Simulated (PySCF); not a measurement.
Predicted microwave data (PBE0-D3(BJ)/def2-SVP geometry optimisation, gas phase in PySCF 2.14.0) for one isomer of C7H13Cl:

- Rotational constants: A = 2024, B = 1665, C = 1168 MHz
- Dipole components: |μa| = 1.18 D, |μb| = 0.85 D, |μc| = 1.21 D
- Inertial defect: -120.52 u·Å²
- κ: 0.16

Problem. Which candidate fits, each taken in the one conformer that was computed?
A. `[CH3:1]/[CH:2]=[C:3](\[CH3:4])[C@H:5]([CH3:6])[CH2:7][Cl:8]` with C2–C3–C5–C6 -120°, C3–C5–C7–Cl8 -171°
B. `[CH3:1][C@@H:2]1[CH2:3][CH2:4][CH2:5][CH2:6][C@@H:7]1[Cl:8]` with C1–C2–C3–C4 178°, C2–C3–C4–C5 55°, C3–C4–C5–C6 -54°, C4–C5–C6–C7 54°

Solution. B. It is C[C@@H]1CCCC[C@@H]1Cl, an asymmetric top, point group C1. The candidates at the same level (rigid rotor, commonest isotopes):

| SMILES | A (MHz) | B (MHz) | C (MHz) | μa (D) | μb (D) | μc (D) | Δ (u·Å²) | point group | rotor |
| --- | --- | --- | --- | --- | --- | --- | --- | --- | --- |
| C[C@@H]1CCCC[C@@H]1Cl | 2024 | 1665 | 1168 | 1.18 | 0.85 | 1.21 | -120.52 | C1 | asymmetric top |
| C/C=C(\C)[C@H](C)CCl | 3225 | 748.4 | 708.8 | 2.09 | 0.34 | 0.57 | -119.00 | C1 | near-prolate asymmetric top |

`C/C=C(\C)[C@H](C)CCl` has A 59 % too high. No structure here is proved a minimum.

Timing: of two timed runs behind this (PBE0-D3(BJ)/def2-SVP geometry optimisation; inputs of 21 atoms), the shorter needed 89 s of wall time and the longer 6 min, on one thread (processor not recorded).
